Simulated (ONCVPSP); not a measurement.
iridium (Ir): ONCV pseudisation with PBE, scalar-relativistic reference atom.

The input file (ONCVPSP 4.0.1):

```
# ATOM AND REFERENCE CONFIGURATION
# atsym  z   nc   nv     iexc    psfile
  Ir 77.00   11    3        4      upf
#
#   n    l    f
    1    0    2.00
    2    0    2.00
    2    1    6.00
    3    0    2.00
    3    1    6.00
    3    2   10.00
    4    0    2.00
    4    1    6.00
    4    2   10.00
    4    3   14.00
    5    0    2.00
    5    1    6.00
    5    2    7.00
    6    0    2.00
#
# PSEUDOPOTENTIAL AND OPTIMIZATION
# lmax
    2
#
#   l,   rc,      ep,       ncon, nbas, qcut
    0    2.15    0.00    4    8    3.20
    1    1.25    0.00    4    9    6.20
    2    1.85    0.00    4    8    8.30
#
# LOCAL POTENTIAL
# lloc, lpopt,  rc(5),   dvloc0
    4    2    1.00    0.00
#
# VANDERBILT-KLEINMAN-BYLANDER PROJECTORs
# l, nproj, debl
    0    3    2.00
    1    2    3.50
    2    2    0.30
#
# MODEL CORE CHARGE
# icmod, fcfact, rcfact
    1    0.20    0.00
#
# LOG DERIVATIVE ANALYSIS
# epsh1, epsh2, depsh
   -4.00    5.00    0.02
#
# OUTPUT GRID
# rlmax, drl
    6.00    0.01
#
# TEST CONFIGURATIONS
# ncnf
    4
# nvcnf
#   n    l    f
    3
    5    1    6.00
    5    2    7.00
    6    0    1.00
#
    3
    5    1    6.00
    5    2    7.00
    6    0    0.00
#
    3
    5    1    6.00
    5    2    6.00
    6    0    0.00
#
    4
    5    1    6.00
    5    2    7.00
    6    0    1.00
    6    1    1.00
#
```

Command:

```bash
oncvpsp.x < Ir.dat > Ir.out
```

Resulting log (shortened: citation, most of the input echo, consistency checks and plot data are left out):

```
ONCVPSP  (Optimized Norm-Conservinng Vanderbilt PSeudopotential)
scalar-relativistic version 4.0.1

#   n    l    f        energy (Ha)
    1    0    2.00    -2.7980481E+03
    2    0    2.00    -4.8946590E+02
    2    1    6.00    -4.2516168E+02
    3    0    2.00    -1.1448287E+02
    3    1    6.00    -9.5683617E+01
    3    2   10.00    -7.5010334E+01
    4    0    2.00    -2.4423332E+01
    4    1    6.00    -1.8259112E+01
    4    2   10.00    -1.0693580E+01
    4    3   14.00    -2.2855007E+00
    5    0    2.00    -3.6009185E+00
    5    1    6.00    -2.0101431E+00
    5    2    7.00    -2.6266829E-01
    6    0    2.00    -2.3267220E-01

Reference configufation results
  iterations    27
  all-electron total energy (Ha)   -1.78275495D+04

Begin loop to  construct optimized pseudo wave functions
and semi-local pseudopoentials for all angular momenta

   Wellstate for l =  0  n =  8
     eigenvalue =   1.7673
     asymptotic potential =   2.2673
     half-point radius =  4.6033

   Wellstate for l =  0  n =  9
     eigenvalue =   3.7673
     asymptotic potential =   4.2673
     half-point radius =  4.2406

Calculating optimized projector #   1

 for l=   0

    Fraction of norm inside rc  0.245603
    Optimizing pswf for qcut=   3.21 a_B^-1,  ecut=   5.15 Ha
    Residual kinetic energy error=  1.87D-04 Ha
 ERROR pspot:  first pseudo wave function has node,          program will stop
 ERROR pspot: try changing psp parameters for this l
```

The run stopped because the optimised pseudo-wave of the first projector has a node, so the radial equation cannot be inverted for a potential.

The run took about 0.45 s on one core of a shared server CPU.
